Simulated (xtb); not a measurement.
A geometry relaxed with GFN2-xTB (xtb 6.7.1), charge 0, multiplicity 1:

```xyz
6

N     -1.2074     0.0112     0.0520
Si     0.1513    -1.0156     0.0042
S      1.6743     0.5761    -0.0763
H     -1.1631     1.0205     0.0403
H     -2.1528    -0.3281     0.0958
H      2.6977    -0.2641    -0.1161
```

Problem. Write the SMILES and the bond lengths and angles.

Solution. `N[Si]S`
Bonded distances (Å): N1–Si2 1.704, N1–H4 1.010, N1–H5 1.005, Si2–S3 2.204, S3–H6 1.325. Bond angles (°): Si2–N1–H4 124.5, Si2–N1–H5 123.2, H4–N1–H5 112.3, N1–Si2–S3 96.7, Si2–S3–H6 94.4.
